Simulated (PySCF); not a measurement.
chloroform (CHCl$_{3}$), singlet, geometry from GFN2-xTB.

Here is a job for PySCF.
```python
from pyscf import gto, scf, dft, tdscf

mol = gto.M(
    atom='''
C    -0.00102295    0.00710830    0.48100116
H    -0.00334391    0.02323614    1.57233262
Cl    0.00925814    1.67396575   -0.11215631
Cl    1.44662035   -0.84673105   -0.07184825
Cl   -1.45532076   -0.83111035   -0.07825071
''',
    basis='6-31g',
    verbose=4,
)

mf = dft.RKS(mol)
mf.xc = 'blyp'
mf.kernel()
td = mf.TDDFT()
td.nstates = 15
td.kernel()
td.analyze()
```

### Question
What are the six lowest singlet excitation energies (BLYP/6-31G, TDDFT in PySCF)?

### Answer
5.72, 6.29, 6.32, 6.32, 6.84, 6.84 eV

### Question
Estimate the dipole moment that BLYP/6-31G, TDDFT returns for this input.

### Answer
1.47 D

### Question
What is the computed nuclear repulsion energy (BLYP/6-31G, TDDFT)?

### Answer
263.9711 Eh

### Question
Predict the HOMO energy from BLYP/6-31G, TDDFT.

### Answer
-7.30 eV

### Question
Give the total energy at the level BLYP/6-31G, TDDFT.

### Answer
-1419.130111 Ha
